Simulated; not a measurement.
Kinetic energies: the exact non-interacting value of the Kohn-Sham orbitals and orbital-free approximations, in hartree. Species: No+ [Rn] 5f14 7s1; Mo+ [Kr] 4d5. Calculated with a radial shooting solver on a logarithmic mesh with Libxc functionals: non-relativistic Kohn-Sham, r2SCAN, spin-polarised, spherical densities, point nucleus; meta-GGA in the generalised Kohn-Sham scheme. Every spin shell is full or empty, so the densities are truly spherical. Functionals are evaluated on that one density, not self-consistently.

| functional | No+ | Mo+ |
|---|---|---|
| exact | 32788.9 | 3975.50 |
| Thomas-Fermi | 31395 | 3754.4 |
| von Weizsacker | 10696 | 1751.8 |
| TF + vW | 42091 | 5506.3 |
| TF + vW/5 | 33534 | 4104.8 |
| LC94 | 32804 | 3979.1 |
| revAPBEK | 32849 | 3989.5 |
| Pearson | 32541 | 3937.5 |
| PG1 | 36498 | 4620.3 |
| DePristo-Kress | 32727 | 3973.7 |

Cost: of two timed runs behind this, the shorter took 0.3 s of wall time and the longer 0.56 s, on one thread (processor not recorded).
